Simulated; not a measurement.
C8H20MoN2O2⁻, that is MoO2(NHtBu)2 with one electron more. Charge -1, multiplicity 2. Geometry PBE-D4/def2-SVP, that of the neutral singlet; atoms count from 1.

```xyz
33

Mo   -0.485   -0.865    1.432
O    -1.484    0.452    1.885
O    -0.503   -2.187    2.515
N     1.374   -0.280    1.354
C     2.048    1.030    1.228
C     2.341    1.579    2.641
C     3.364    0.818    0.457
C     1.148    2.010    0.462
H     2.043   -1.006    1.645
H     2.881    2.547    2.591
H     1.394    1.735    3.196
H     2.965    0.867    3.219
H     4.031    0.110    0.994
H     3.914    1.774    0.343
H     3.164    0.406   -0.553
H     0.173    2.140    0.971
H     0.960    1.646   -0.569
H     1.636    3.002    0.391
N    -1.086   -1.582   -0.281
C    -1.916   -1.072   -1.392
C    -1.820    0.459   -1.460
C    -1.388   -1.686   -2.703
C    -3.381   -1.496   -1.157
H    -0.956   -2.599   -0.363
H    -2.463    0.847   -2.275
H    -2.148    0.924   -0.509
H    -0.778    0.779   -1.665
H    -0.330   -1.400   -2.871
H    -1.987   -1.341   -3.570
H    -1.448   -2.795   -2.675
H    -3.764   -1.053   -0.215
H    -3.464   -2.600   -1.075
H    -4.034   -1.165   -1.991
```

In the def2 sets Mo takes a core potential; there is no spin–orbit coupling. The highest occupied level of the charge -1 doublet lies above zero (up to 1.77 eV). Energy differences disagree on whether the electron is bound (positive means bound): 0.05 eV (vertical, against the charge 0 singlet, at PBE0-D4/def2-SVP), but -0.34 eV at PBE-D4/def2-SVP.

Estimate the Mulliken populations of the heavy atoms from the PBE0/def2-SVP orbitals of the program.


| atom | charge (e) | spin (α − β) | d electrons |
| --- | --- | --- | --- |
| Mo1 | 0.70 | 0.68 | 4.16 |
| O2 | -0.54 | 0.17 | – |
| O3 | -0.53 | 0.13 | – |
| N4 | -0.49 | -0.02 | – |
| C5 | -0.18 | 0.00 | – |
| C6 | 0.02 | 0.00 | – |
| C7 | 0.00 | 0.00 | – |
| C8 | -0.02 | 0.00 | – |
| N19 | -0.49 | -0.02 | – |
| C20 | -0.18 | 0.00 | – |
| C21 | -0.01 | 0.00 | – |
| C22 | 0.00 | 0.00 | – |
| C23 | 0.02 | 0.00 | – |
Mulliken values depend strongly on the basis.

Where does the spin sit?

Summed by element: Mo 0.68, O 0.31, N -0.05, C 0.01, H 0.05, of 1 unpaired in all. Largest on single atoms: Mo1 0.68, O2 0.17, O3 0.13.

And the Mayer bond orders between heavy atoms (over 0.3)?

Mo1–O2 1.89 (1.71 Å); Mo1–O3 2.00 (1.71 Å); Mo1–N4 1.04 (1.95 Å); Mo1–N19 1.04 (1.95 Å); N4–C5 0.98 (1.48 Å); C5–C6 1.03 (1.54 Å); C5–C7 1.03 (1.54 Å); C5–C8 1.05 (1.54 Å); N19–C20 0.98 (1.48 Å); C20–C21 1.05 (1.54 Å); C20–C22 1.03 (1.54 Å); C20–C23 1.03 (1.54 Å).
